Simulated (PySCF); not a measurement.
PySCF input file for BH2, SMILES [BH2], multiplicity 2, r2SCAN/def2-TZVPD. Geometry: ωB97X-D3(BJ)/def2-TZVPD. The isomer is the one that the SMILES or the coordinates give; other isomers of the formula were not compared.

```python
import numpy as np
from pyscf import gto, scf, dft, lo
from pyscf.data import radii
from pyscf.prop.polarizability import uks as pol

mol = gto.M(
    atom='''
    B     0.00000000    0.00000000    0.14530978
    H     0.00000000   -1.07825236   -0.36327446
    H     0.00000000    1.07825236   -0.36327446
    ''',
    basis='def2-TZVPD',
    charge=0,
    spin=1,
    max_memory=1600,
    verbose=4,
)
mf = dft.UKS(mol, xc='r2scan').density_fit(auxbasis='def2-universal-jkfit')
mf.grids.level = 4
mf.conv_tol = 1e-10
mf.max_cycle = 100
mf.kernel()
fine, coarse = mf.grids, dft.Grids(mol).set(level=1).build(with_non0tab=True)
for _ in range(3):  # follow internal instabilities
    mf.grids = coarse
    mo, _, stable, _ = mf.stability(return_status=True, nroots=4)
    mf.grids = fine
    if stable:
        break
    mf.kernel(mf.make_rdm1(mo, mf.mo_occ))
mf.analyze()

# [left out here: the lines that compute and print the populations, bond orders and multipoles]
```

Log of the run:

```
PySCF version 2.14.0

[INPUT] verbose = 4
[INPUT] num. atoms = 3
[INPUT] num. electrons = 7
[INPUT] charge = 0
[INPUT] spin (= nelec alpha-beta = 2S) = 1
[INPUT] symmetry False subgroup None
[INPUT] Mole.unit = angstrom
[INPUT] Symbol           X                Y                Z      unit          X                Y                Z       unit  Magmom
[INPUT]  1 B      0.000000000000   0.000000000000   0.145309780000 AA    0.000000000000   0.000000000000   0.274595687421 Bohr   0.0
[INPUT]  2 H      0.000000000000  -1.078252360000  -0.363274460000 AA    0.000000000000  -2.037601653566  -0.686489237449 Bohr   0.0
[INPUT]  3 H      0.000000000000   1.078252360000  -0.363274460000 AA    0.000000000000   2.037601653566  -0.686489237449 Bohr   0.0

nuclear repulsion = 4.68413342541419
number of shells = 23
number of NR pGTOs = 74
number of NR cGTOs = 55
basis = def2-TZVPD
ecp = {}


[settings echo left out]
init E= -25.7579423696455
  alpha nocc = 4  HOMO = -0.164717602452622  LUMO = -0.132439647563592
  beta  nocc = 3  HOMO = -0.389915170552849  LUMO = -0.164717602452622

WARN: HOMO -0.164717602452622 >= LUMO -0.164717602452622

cycle= 1 E= -25.9117293648488  delta_E= -0.154  |g|= 0.0759  |ddm|= 0.756
  alpha nocc = 4  HOMO = -0.188769256132209  LUMO = -0.0650694280039773
  beta  nocc = 3  HOMO = -0.327356058847096  LUMO = -0.0778202107486197
  HOMO = -0.188769256132  LUMO = -0.0778202107486  gap/eV = 3.01908
cycle= 2 E= -25.9162729850083  delta_E= -0.00454  |g|= 0.0144  |ddm|= 0.107
  alpha nocc = 4  HOMO = -0.194829782280708  LUMO = -0.0644037209296222
  beta  nocc = 3  HOMO = -0.341816792916303  LUMO = -0.0851713827245888
  HOMO = -0.194829782281  LUMO = -0.0851713827246  gap/eV = 2.98396
cycle= 3 E= -25.9164784158126  delta_E= -0.000205  |g|= 0.0045  |ddm|= 0.0213
  alpha nocc = 4  HOMO = -0.194645315004395  LUMO = -0.06170886485382
  beta  nocc = 3  HOMO = -0.339382792483468  LUMO = -0.0828556903965438
  HOMO = -0.194645315004  LUMO = -0.0828556903965  gap/eV = 3.04195
cycle= 4 E= -25.9164976018502  delta_E= -1.92e-05  |g|= 0.000973  |ddm|= 0.00582
  alpha nocc = 4  HOMO = -0.194520996245002  LUMO = -0.0612916432031891
  beta  nocc = 3  HOMO = -0.33927839819315  LUMO = -0.0826547358838017
  HOMO = -0.194520996245  LUMO = -0.0826547358838  gap/eV = 3.04404
cycle= 5 E= -25.9164987722155  delta_E= -1.17e-06  |g|= 0.000265  |ddm|= 0.00148
  alpha nocc = 4  HOMO = -0.194535635179596  LUMO = -0.0612614322931275
  beta  nocc = 3  HOMO = -0.339306864317052  LUMO = -0.0825834357104487
  HOMO = -0.19453563518  LUMO = -0.0825834357104  gap/eV = 3.04637
cycle= 6 E= -25.9164988798914  delta_E= -1.08e-07  |g|= 3.74e-05  |ddm|= 0.000617
  alpha nocc = 4  HOMO = -0.194546540053089  LUMO = -0.0612681011829466
  beta  nocc = 3  HOMO = -0.339313801195461  LUMO = -0.0825827892545732
  HOMO = -0.194546540053  LUMO = -0.0825827892546  gap/eV = 3.04669
cycle= 7 E= -25.9164988821186  delta_E= -2.23e-09  |g|= 1.12e-05  |ddm|= 0.000129
  alpha nocc = 4  HOMO = -0.194541225695627  LUMO = -0.0612635338838956
  beta  nocc = 3  HOMO = -0.339311089926149  LUMO = -0.0825779205603467
  HOMO = -0.194541225696  LUMO = -0.0825779205603  gap/eV = 3.04668
cycle= 8 E= -25.916498882223  delta_E= -1.04e-10  |g|= 3.27e-06  |ddm|= 2.07e-05
  alpha nocc = 4  HOMO = -0.194542675657893  LUMO = -0.0612649408560113
  beta  nocc = 3  HOMO = -0.339312434327642  LUMO = -0.0825791072170894
  HOMO = -0.194542675658  LUMO = -0.0825791072171  gap/eV = 3.04668
cycle= 9 E= -25.9164988822335  delta_E= -1.05e-11  |g|= 3.63e-07  |ddm|= 6.55e-06
  alpha nocc = 4  HOMO = -0.194542590916672  LUMO = -0.0612649012773012
  beta  nocc = 3  HOMO = -0.339312433948853  LUMO = -0.0825790854390611
  HOMO = -0.194542590917  LUMO = -0.0825790854391  gap/eV = 3.04668
Extra cycle  E= -25.9164988822337  delta_E= -1.46e-13  |g|= 1.2e-07  |ddm|= 1.13e-06
converged SCF energy = -25.9164988822337  <S^2> = 0.75339109  2S+1 = 2.0033882
tot grids = 10128
uhf_internal: lowest eigs of H = [0.08407456 0.31364854 0.39107886 0.44866774]
<class 'pyscf.df.df_jk.DFUKS'> wavefunction is stable in the internal stability analysis
**** SCF Summaries ****
Total Energy =                         -25.916498882233654
Nuclear Repulsion Energy =               4.684133425414192
One-electron Energy =                  -42.935888205378731
Two-electron Energy =                   12.335255897730885
Two-electron Coulomb Energy =           17.041840250755172
DFT Exchange-Correlation Energy =       -4.706584353024286
HOMO-LUMO gap [eV] =                     3.046682167703661
**** MO energy ****
                             alpha | beta                alpha | beta
MO #1   energy= -6.67778319301315  | -6.66623360670924  occ= 1 | 1
MO #2   energy= -0.478694861276562 | -0.450030143539704 occ= 1 | 1
MO #3   energy= -0.348524076334318 | -0.339312433948853 occ= 1 | 1
MO #4   energy= -0.194542590916672 | -0.0825790854390611 occ= 1 | 0
MO #5   energy= -0.11118783689602  | -0.0612649012773012 occ= 0 | 0
MO #6   energy= 0.0376806413707467 | 0.0546737886626047 occ= 0 | 0
MO #7   energy= 0.0987418576904027 | 0.115058223768312  occ= 0 | 0
MO #8   energy= 0.112712147324177  | 0.15054554376552   occ= 0 | 0
MO #9   energy= 0.120385972460564  | 0.164310732620974  occ= 0 | 0
MO #10  energy= 0.132611595526268  | 0.181528995377446  occ= 0 | 0
MO #11  energy= 0.143823545995732  | 0.182824101452752  occ= 0 | 0
MO #12  energy= 0.148576203727456  | 0.184323051755404  occ= 0 | 0
MO #13  energy= 0.148769960154656  | 0.197314678446134  occ= 0 | 0
MO #14  energy= 0.168065741527021  | 0.198910935180037  occ= 0 | 0
MO #15  energy= 0.206361290838437  | 0.251923142883243  occ= 0 | 0
MO #16  energy= 0.245594853126834  | 0.328261479235568  occ= 0 | 0
MO #17  energy= 0.274649184503746  | 0.346984565159744  occ= 0 | 0
MO #18  energy= 0.32494803729775   | 0.36658652290814   occ= 0 | 0
MO #19  energy= 0.328926103385179  | 0.372088265966056  occ= 0 | 0
MO #20  energy= 0.337376211705196  | 0.379352553995078  occ= 0 | 0
MO #21  energy= 0.33949468752648   | 0.386648239260083  occ= 0 | 0
MO #22  energy= 0.425328120036502  | 0.471008201701041  occ= 0 | 0
MO #23  energy= 0.425916283001847  | 0.482595742197524  occ= 0 | 0
MO #24  energy= 0.515225562977561  | 0.574147537280112  occ= 0 | 0
MO #25  energy= 0.535352631476741  | 0.586892244537151  occ= 0 | 0
MO #26  energy= 0.537935251285994  | 0.605268300194089  occ= 0 | 0
MO #27  energy= 0.581602180969677  | 0.619315129579858  occ= 0 | 0
MO #28  energy= 0.620723968659815  | 0.682777377395789  occ= 0 | 0
MO #29  energy= 0.780665065262225  | 0.821150380202798  occ= 0 | 0
MO #30  energy= 0.817430451244803  | 0.844343008263049  occ= 0 | 0
MO #31  energy= 0.919172182610854  | 0.984645866278505  occ= 0 | 0
MO #32  energy= 0.944270746405271  | 1.02273372225151   occ= 0 | 0
MO #33  energy= 1.14211737780726   | 1.18853714294326   occ= 0 | 0
MO #34  energy= 1.1798733155016    | 1.221911769946     occ= 0 | 0
MO #35  energy= 1.5060694920871    | 1.52518486133436   occ= 0 | 0
MO #36  energy= 1.54291222690283   | 1.54782513612241   occ= 0 | 0
MO #37  energy= 1.5619523052564    | 1.57762450967334   occ= 0 | 0
MO #38  energy= 1.698290214534     | 1.75307077498196   occ= 0 | 0
MO #39  energy= 1.72458855584528   | 1.78777389815449   occ= 0 | 0
MO #40  energy= 1.81284845594685   | 1.84754361303427   occ= 0 | 0
MO #41  energy= 1.82944123586668   | 1.87406182123238   occ= 0 | 0
MO #42  energy= 1.87988336316764   | 1.92971580268404   occ= 0 | 0
MO #43  energy= 1.90836160938699   | 1.96366772756542   occ= 0 | 0
MO #44  energy= 1.93366769412281   | 1.98139067886613   occ= 0 | 0
MO #45  energy= 1.9910723972302    | 1.99802399060996   occ= 0 | 0
MO #46  energy= 2.00544610849472   | 2.03684999202148   occ= 0 | 0
MO #47  energy= 2.16454747540818   | 2.20019750655482   occ= 0 | 0
MO #48  energy= 2.42090303421756   | 2.40511651354507   occ= 0 | 0
MO #49  energy= 2.44970671840492   | 2.45861781250725   occ= 0 | 0
MO #50  energy= 2.7021315984838    | 2.71053830682831   occ= 0 | 0
MO #51  energy= 2.97335006136132   | 2.99136545409259   occ= 0 | 0
MO #52  energy= 3.01031824861703   | 3.00644935241493   occ= 0 | 0
MO #53  energy= 3.13762399620489   | 3.13873692358432   occ= 0 | 0
MO #54  energy= 3.4345659698722    | 3.4367960676193    occ= 0 | 0
MO #55  energy= 14.0249058088782   | 14.0225142630083   occ= 0 | 0

To work with the spin densities directly, `use mulliken_meta_spin()` only printing them here.

 ** Mulliken spin pop alpha/beta on meta-lowdin orthogonal AOs **
 ** Mulliken Spin Density (per AO)  **
spin_pop of  0 B 1s        0.00003
spin_pop of  0 B 2s        0.19297
spin_pop of  0 B 3s        0.00288
spin_pop of  0 B 4s        0.00008
spin_pop of  0 B 5s        0.00002
spin_pop of  0 B 6s        0.00001
spin_pop of  0 B 2px       0.00000
spin_pop of  0 B 2py       0.01974
spin_pop of  0 B 2pz       0.80427
spin_pop of  0 B 3px       0.00000
spin_pop of  0 B 3py       0.00006
spin_pop of  0 B 3pz       0.00077
spin_pop of  0 B 4px       0.00000
spin_pop of  0 B 4py      -0.00002
spin_pop of  0 B 4pz       0.00014
spin_pop of  0 B 3dxy      0.00000
spin_pop of  0 B 3dyz     -0.00089
spin_pop of  0 B 3dz^2    -0.00036
spin_pop of  0 B 3dxz      0.00000
spin_pop of  0 B 3dx2-y2    0.00036
spin_pop of  0 B 4dxy      0.00000
spin_pop of  0 B 4dyz     -0.00004
spin_pop of  0 B 4dz^2    -0.00000
spin_pop of  0 B 4dxz      0.00000
spin_pop of  0 B 4dx2-y2    0.00001
spin_pop of  0 B 5dxy      0.00000
spin_pop of  0 B 5dyz      0.00000
spin_pop of  0 B 5dz^2     0.00006
spin_pop of  0 B 5dxz     -0.00000
spin_pop of  0 B 5dx2-y2    0.00008
spin_pop of  0 B 4f-3      0.00008
spin_pop of  0 B 4f-2     -0.00000
spin_pop of  0 B 4f-1     -0.00012
spin_pop of  0 B 4f+0     -0.00007
spin_pop of  0 B 4f+1      0.00000
spin_pop of  0 B 4f+2      0.00015
spin_pop of  0 B 4f+3      0.00000
spin_pop of  1 H 1s       -0.01075
spin_pop of  1 H 2s        0.00029
spin_pop of  1 H 3s        0.00015
spin_pop of  1 H 2px      -0.00000
spin_pop of  1 H 2py       0.00014
spin_pop of  1 H 2pz      -0.00002
spin_pop of  1 H 3px      -0.00000
spin_pop of  1 H 3py      -0.00003
spin_pop of  1 H 3pz       0.00010
spin_pop of  2 H 1s       -0.01075
spin_pop of  2 H 2s        0.00029
spin_pop of  2 H 3s        0.00015
spin_pop of  2 H 2px      -0.00000
spin_pop of  2 H 2py       0.00014
spin_pop of  2 H 2pz      -0.00002
spin_pop of  2 H 3px      -0.00000
spin_pop of  2 H 3py      -0.00003
spin_pop of  2 H 3pz       0.00010
 ** Mulliken Spin Density (per atom)  **
spin density of  0 B =      1.02022
spin density of  1 H =     -0.01011
spin density of  2 H =     -0.01011
 ** Mulliken pop alpha/beta on meta-lowdin orthogonal AOs **
 ** Mulliken pop       alpha | beta **
pop of  0 B 1s        0.99991 | 0.99988
pop of  0 B 2s        0.65981 | 0.46685
pop of  0 B 3s        0.00432 | 0.00144
pop of  0 B 4s        0.00015 | 0.00006
pop of  0 B 5s        0.00003 | 0.00001
pop of  0 B 6s        0.00003 | 0.00002
pop of  0 B 2px       0.00000 | 0.00000
pop of  0 B 2py       0.51672 | 0.49698
pop of  0 B 2pz       0.84656 | 0.04229
pop of  0 B 3px       0.00000 | 0.00000
pop of  0 B 3py       0.00516 | 0.00510
pop of  0 B 3pz       0.00188 | 0.00111
pop of  0 B 4px       0.00000 | 0.00000
pop of  0 B 4py       0.00001 | 0.00002
pop of  0 B 4pz       0.00014 | 0.00000
pop of  0 B 3dxy      0.00000 | 0.00000
pop of  0 B 3dyz      0.00090 | 0.00179
pop of  0 B 3dz^2     0.00021 | 0.00056
pop of  0 B 3dxz      0.00000 | 0.00000
pop of  0 B 3dx2-y2    0.00109 | 0.00073
pop of  0 B 4dxy      0.00000 | 0.00000
pop of  0 B 4dyz      0.00004 | 0.00008
pop of  0 B 4dz^2     0.00003 | 0.00003
pop of  0 B 4dxz      0.00000 | 0.00000
pop of  0 B 4dx2-y2    0.00016 | 0.00015
pop of  0 B 5dxy      0.00000 | 0.00000
pop of  0 B 5dyz      0.00000 | 0.00000
pop of  0 B 5dz^2     0.00007 | 0.00001
pop of  0 B 5dxz      0.00000 | 0.00000
pop of  0 B 5dx2-y2    0.00012 | 0.00003
pop of  0 B 4f-3      0.00016 | 0.00008
pop of  0 B 4f-2      0.00000 | 0.00000
pop of  0 B 4f-1      0.00000 | 0.00012
pop of  0 B 4f+0      0.00002 | 0.00009
pop of  0 B 4f+1      0.00000 | 0.00000
pop of  0 B 4f+2      0.00023 | 0.00008
pop of  0 B 4f+3      0.00000 | 0.00000
pop of  1 H 1s        0.47621 | 0.48696
pop of  1 H 2s        0.00262 | 0.00233
pop of  1 H 3s        0.00056 | 0.00040
pop of  1 H 2px       0.00000 | 0.00000
pop of  1 H 2py       0.00089 | 0.00075
pop of  1 H 2pz       0.00037 | 0.00039
pop of  1 H 3px       0.00000 | 0.00000
pop of  1 H 3py       0.00019 | 0.00022
pop of  1 H 3pz       0.00028 | 0.00018
pop of  2 H 1s        0.47621 | 0.48696
pop of  2 H 2s        0.00262 | 0.00233
pop of  2 H 3s        0.00056 | 0.00040
pop of  2 H 2px       0.00000 | 0.00000
pop of  2 H 2py       0.00089 | 0.00075
pop of  2 H 2pz       0.00037 | 0.00039
pop of  2 H 3px       0.00000 | 0.00000
pop of  2 H 3py       0.00019 | 0.00022
pop of  2 H 3pz       0.00028 | 0.00018
In total             4.00000 | 3.00000
 [note: PySCF takes these on meta-Lowdin orbitals]
 ** Mulliken atomic charges   ( Nelec_alpha | Nelec_beta ) **
charge of  0B =     -0.05528  (     3.03775      2.01753 )
charge of  1H =      0.02764  (     0.48112      0.49123 )
charge of  2H =      0.02764  (     0.48112      0.49123 )
Dipole moment(X, Y, Z, Debye): -0.00000,  0.00000, -0.45096
Mulliken charges [-0.1056  0.0528  0.0528] spin [0.9528 0.0236 0.0236]
lowdin charges [ 0.1867 -0.0933 -0.0933] spin [0.8253 0.0873 0.0873]
meta_lowdin charges [-0.0553  0.0276  0.0276] spin [ 1.0202 -0.0101 -0.0101]
bond order B1-H2: Mayer 0.965, Wiberg (Lowdin) 1.153
bond order B1-H3: Mayer 0.965, Wiberg (Lowdin) 1.153
bond order H2-H3: Mayer -0.004, Wiberg (Lowdin) 0.194
dipole / D [-0.     0.    -0.451] traceless quadrupole (Buckingham) / D A [[ 2.2221  0.     -0.    ]
 [ 0.     -0.2839 -0.    ]
 [-0.     -0.     -1.9382]]
ESP charges [-0.1002  0.0501  0.0501]
Isotropic polarizability 20.4126419679
Polarizability anisotropy 1.40795341312
```

Self-consistency was reached.

Cost: roughly 13 core-seconds.
